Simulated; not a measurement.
Isolated molecules relaxed with PBE0-D4/def2-TZVP; ΔE leaves out vibrations. CCSD(T)/CBS adds triple-zeta CCSD(T) − MP2 to the extrapolated MP2 energy (def2 sets, frozen cores). Functionals use def2-TZVPP. B3LYP here is the variant with VWN-RPA as its local correlation; programs differ in this. For Ge outer-core shells are correlated without core-valence functions, which leaves a few kJ/mol of doubt a bond. Scalar relativity is left out up to krypton. Each species was taken in one conformer, which may not be the lowest.

`[CH3][Ge]([OH])([OH])[OH]` + `CC(Cl)CF` → `[CH3][Ge]([OH])([OH])[Cl]` + `CC(O)CF`  (formal exchange of groups at a Ge–O bond)

`[CH3][Ge]([OH])([OH])[OH]`:

Cartesian coordinates in Å:
```
C 1.253 -0.351 1.019
Ge -0.203 0.057 -0.165
O 0.381 0.616 -1.744
O -1.242 1.332 0.498
O -1.225 -1.364 -0.450
H 1.965 0.475 1.021
H 0.872 -0.502 2.029
H 1.755 -1.258 0.683
H -0.030 0.122 -2.458
H -1.377 2.035 -0.142
H -2.150 -1.162 -0.292
```

`CC(Cl)CF`:

Cartesian coordinates in Å:
```
C 0.976 0.819 0.233
C -0.375 0.172 0.405
Cl -1.688 1.344 0.067
C -0.601 -1.003 -0.522
F 0.336 -1.981 -0.246
H 1.101 1.650 0.927
H 1.097 1.194 -0.786
H 1.757 0.080 0.427
H -0.524 -0.150 1.438
H -1.596 -1.429 -0.377
H -0.482 -0.696 -1.566
```

`[CH3][Ge]([OH])([OH])[Cl]`:

```xyz
10

C     0.947   -0.210   -1.178
Ge   -0.274   -0.063    0.296
O     0.612   -0.394    1.778
O    -1.035    1.525    0.445
Cl   -1.917   -1.459    0.108
H     1.431   -1.186   -1.151
H     1.702    0.572   -1.091
H     0.408   -0.095   -2.117
H     0.115   -0.168    2.568
H    -1.989    1.479    0.342
```

`CC(O)CF`:

Z-matrix (Å, degrees):
```
C
C 1 1.510
H 1 1.090 2 109.8
H 1 1.093 2 110.4 3 119.1
H 1 1.092 2 111.1 3 -119.9
O 2 1.412 1 108.0 3 -57.8
C 2 1.509 1 111.2 3 -179.0
H 2 1.101 1 109.6 3 61.9
H 6 0.962 2 107.6 1 -174.2
F 7 1.389 2 109.1 1 178.9
H 7 1.094 2 110.6 1 60.8
H 7 1.094 2 111.5 1 -62.0
```

(1) Is it downhill or uphill in electronic energy at CCSD(T)/CBS, and by how much? (Estimate.)

(2) What do these levels give: PBE-D4, B97M-V, PBE0-D4, B3LYP-D4, r2SCAN0-D4, ωB97X-V, ωB97M-V, r2SCAN, r2SCAN0, LC-ωPBE, CCSD(T)/def2-SVP, CCSD(T)/def2-TZVPP? (Estimate.)

Largest T1 diagnostic among the species: 0.011.

## Answers

(1) The program gave: Downhill: ΔE = -4.7 kcal/mol.

(2) Computed: PBE-D4 -6.8, B97M-V -7.5, PBE0-D4 -7.2, B3LYP-D4 -6.6, r2SCAN0-D4 -7.0, ωB97X-V -6.4, ωB97M-V -6.4, r2SCAN -6.8, r2SCAN0 -7.0, LC-ωPBE -6.5, CCSD(T)/def2-SVP -7.8, CCSD(T)/def2-TZVPP -5.1 kcal/mol.

In def2-TZVPP, CCSD(T) changes the Hartree–Fock value by +2.5 kcal/mol (the triples alone add +0.4 kcal/mol) and MP2 changes it by +3.4 kcal/mol. Leaving LDA and LC-ωPBE aside and taking each functional with its dispersion term where it has one, the values, not all of them listed here, spread over 1.8 kcal/mol, from B97M-V to B2PLYP. At CCSD(T), def2-SVP lies −3.1 kcal/mol from the extrapolated value and def2-TZVPP −0.3 kcal/mol.

Wall times of runs on species here (10 to 12 atoms): PBE-D4/def2-TZVPP single point (4 runs), 1.9 to 3.9 s each; PBE0-D4/def2-TZVPP single point (4 runs), 2.1 to 5.5 s each; r2SCAN0-D4/def2-TZVPP single point (4 runs), 3.3 to 8 s each; B97M-V/def2-TZVPP single point (4 runs), 7 to 15 s each; PBE0-D4/def2-TZVP relaxation (4 runs), 17 to 51 s each; CCSD(T)/def2-TZVPP single point (4 runs), 2.3 to 5.1 min each. They ran on 4 threads of various AMD EPYC and Arm Neoverse processors (where recorded). Some hosts were shared with other jobs. The program was a development build.
